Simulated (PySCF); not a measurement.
C₂H₈FNSi, SMILES C[C@@H](N)[SiH2]F.

The structure is a stationary point at PBE0-D3(BJ)/def2-SVP. The structure was generated by enumeration; whether it is a known compound was not checked. One conformer was computed; it need not be the lowest.

Two levels are set side by side: PBE/def2-TZVP (PySCF) and M06-2X/def2-TZVP (PySCF). Same geometry, gas phase. Differences are taken from unrounded values.

```json
[
 {"quantity": "orbital gap (eV)", "M06-2X": "9.47"},
 {"quantity": "highest occupied level (eV)", "M06-2X": "-8.45"},
 {"quantity": "lowest empty level (eV)", "M06-2X": "1.02"},
 {"quantity": "dipole moment (D)", "M06-2X": "2.10"},
 {"quantity": "mean polarisability (bohr³)", "M06-2X": "57.1"}
]
```

Task: What does PBE give, and how far is it from M06-2X? (An estimate is asked for; the answer gives what the named calculation found.)

Result: 
```json
[
 {"quantity": "orbital gap (eV)", "PBE": "4.97", "PBE minus M06-2X": "-4.49"},
 {"quantity": "highest occupied level (eV)", "PBE": "-5.59", "PBE minus M06-2X": "2.86"},
 {"quantity": "lowest empty level (eV)", "PBE": "-0.61", "PBE minus M06-2X": "-1.63"},
 {"quantity": "dipole moment (D)", "PBE": "2.05", "PBE minus M06-2X": "-0.06"},
 {"quantity": "mean polarisability (bohr³)", "PBE": "60.6", "PBE minus M06-2X": "3.5"}
]
```

PBE's occupied levels lie high since its potential decays too fast outside the molecule; exact exchange lowers them and widens the gap. Loosely held outer electrons make PBE densities more polarisable. Differences between two approximate levels are no errors against the true value.

Rough cost on one machine, each run with all the roots and properties that it gave: M06-2X against PBE about 4 times.
